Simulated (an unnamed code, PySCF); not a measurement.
Reaction R1 + R2 → P1 + P2, each structure at its B3LYP-D3(BJ)/def2-TZVP stationary point, reached from a drawn start (curvature not checked).
P1: H2O (SMILES O), charge 0, multiplicity 1.
R1: H2S (SMILES S), charge 0, multiplicity 1.
R2, ClCuH2O (SMILES O.[Cl][Cu]) (charge 0, multiplicity 1):
```xyz
5

Cl    -3.07018     0.00000     0.00000
Cu    -0.98018     0.00000     0.00000
O      0.97959     0.00000     0.00000
H      1.53538    -0.21569     0.75491
H      1.53538     0.21569    -0.75491
```
P2, ClCuH2S (SMILES S.[Cl][Cu]) (charge 0, multiplicity 1):
```xyz
5

Cl    -3.10183    -0.25886    -0.30129
Cu    -1.00011    -0.23393    -0.27228
S      1.20248    -0.22460    -0.26142
H      1.44973     1.09999    -0.21938
H      1.44973    -0.38259     1.05438
```

P less R. No zero-point or thermal terms; no spin–orbit coupling. One arrangement of each flexible species, with no search for the lowest. No counterpoise correction.

Frozen-core correlation throughout. CBS(a, b) extrapolates the correlation energy as X⁻³ and adds the Hartree–Fock energy of set b.

Programs: unnamed code; PySCF for the D3/D4 terms. All values are computed, each at the level named.

| level | reaction energy (kcal/mol) |
|---|---|
| revPBE-D3(BJ)/def2-TZVPPD | -9.83 |
| B3LYP/def2-TZVPPD | -4.61 |
| CAM-B3LYP/def2-TZVPPD | -3.73 |
| B2PLYP-D3(BJ)/def2-TZVPPD | -5.86 |
| MP2/def2-SVPD | -2.19 |
| MP2/def2-TZVPPD | -6.20 |
| SCS-MP2/def2-TZVPPD | [?] |
| CCSD/def2-QZVPPD | [?] |
| CCSD(T)/CBS(def2-TZVPPD, def2-QZVPPD) | [?] |

Q: Some entries are withheld; supply them.

A: 
- SCS-MP2/def2-TZVPPD, reaction energy (kcal/mol): -4.36
- CCSD/def2-QZVPPD, reaction energy (kcal/mol): -2.87
- CCSD(T)/CBS(def2-TZVPPD, def2-QZVPPD), reaction energy (kcal/mol): -5.23
